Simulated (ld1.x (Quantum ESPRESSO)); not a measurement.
# Ranking TM potentials for thorium

All share these settings but for the change named:

* Element: thorium
* Generator: ld1.x (Quantum ESPRESSO) 7.5
* Type: norm-conserving Troullier–Martins (Kleinman–Bylander form)
* Functional: PBEsol
* Relativity: fully relativistic
* Frozen core: [Xe] 4f14 5d10 6s2
* Valence charge: 10
* Reference configuration: 5f0 6p6 6d2 7s2 7p0
* Partial waves: 6p (bound): rc 2.20 bohr; 6d (bound): rc 3.35 bohr; 5f (bound, empty): rc 1.90 bohr; 7s (bound): rc 3.80 bohr
* Local potential: the s channel
* Core correction: none

Open shells are filled in proportion to 2j + 1 (rel_dist='average').

Test errors are all-electron minus pseudo excitation energies from the reference, over 5f0 6p6 6d2 7s1 7p0; 5f0 6p6 6d2 7s0 7p0; 5f0 6p6 6d1 7s0 7p0; 5f1 6p6 6d2 7s0 7p0; 5f1 6p6 6d1 7s2 7p0; 5f0 6p6 6d2 7s1.5 7p0; 5f1 6p6 6d1 7s1 7p0. None of these files shows a bound ghost.

Of 7 variants that were run, those that failed, showed a ghost or another fault, or gave nearly equal values are left out.

**Question.** Rank these variants by their largest absolute test error, smallest first.
A. core correction a·sin(br)/r model core inside 1.48 bohr
B. core correction a·sin(br)/r model core inside 2.24 bohr
C. core correction a·sin(br)/r model core inside 1.96 bohr

**Answer.** B (354.2 meV), C (400.4 meV), A (461.6 meV).

Timing: 4 timed runs behind this took 4.2 to 6.6 s of wall time each, on one thread (processor not recorded).
